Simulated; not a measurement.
Results of a calculation; reference values are marked as such.
Species: the uranium ion U38+. Configuration: [Kr] 4d10 4f8.

Code: a radial shooting solver on a logarithmic mesh with Libxc functionals. Model: scalar-relativistic Kohn-Sham, PBE, spin-polarised, spherical densities, finite nucleus; open shells are filled with parallel spins first (spin-orbit coupling, left out, can overturn this in heavy ions); Fermi nuclear charge, rms radius 5.8571 fm.

Energy parts (eV):
total: -739136.95
kinetic: 871433.13
electron-nucleus: -1792938.15
Hartree: 193665.62
exchange-correlation: -11297.55

Orbitals (lengths in bohr, moments of r in powers of bohr; <r^-3> diverges for s and p1/2; r(max) is where P^2 peaks):
orbital  occ.  eigenvalue (eV)    r(max)  <r^-3>  <1/r>       <r^4>
1s down     1        -117347.9  0.008131       -  122.5   1.961e-07
1s up       1        -117347.9  0.008131       -  122.5   1.961e-07
2s up       1        -23095.12   0.04831       -  28.90  0.00002683
2s down     1        -23094.79   0.04831       -  28.90  0.00002682
2p up       3        -19442.17   0.04126   47520  24.16  0.00002438
2p down     3        -19441.87   0.04126   47520  24.16  0.00002437
3s up       1        -6871.757    0.1366       -  10.69   0.0009341
3s down     1        -6862.969    0.1365       -  10.70   0.0009310
3p up       3        -5854.959    0.1392   11600  9.354    0.001106
3p down     3        -5845.651    0.1391   11640  9.365    0.001102
3d up       5        -4974.470    0.1138    1291  8.677   0.0008478
3d down     5        -4967.289    0.1137    1294  8.688   0.0008429
4s up       1        -2700.859    0.2995       -  4.827     0.01665
4s down     1        -2688.294    0.2997       -  4.817     0.01673
4p up       3        -2353.323    0.3178    3359  4.299     0.02181
4p down     3        -2341.689    0.3180    3339  4.288     0.02194
4d up       5        -2011.665    0.3171   354.5  3.947     0.02464
4d down     5        -2000.097    0.3174   351.8  3.935     0.02486
4f up       7        -1667.745    0.2677   84.47  3.667     0.02140
4f down     1        -1654.195    0.2684   84.07  3.658     0.02177

The highest occupied level is 4f down at -1654.2 eV. The spin density at the nucleus is -109.4 e/bohr^3 (1s 0.3, 2s -24.3, 3s -229.4, 4s 143.9). The electron density at the nucleus is 6.755e+06 e/bohr^3 (large components only). For comparison, the ionisation energy in NIST's Atomic Spectra Database is 1670 eV (theoretical). In exact Kohn-Sham theory the highest level is minus the ionisation energy; the functional's error, spin-orbit coupling or QED terms that a run lacks, the filling of open shells and the uncertainty of a tabulated value can all part the two. The density falls to 0.001 e/bohr^3 at r = 1.01 bohr.

Cost: the calculation behind this took 0.21 s (wall time) on one thread (processor not recorded).
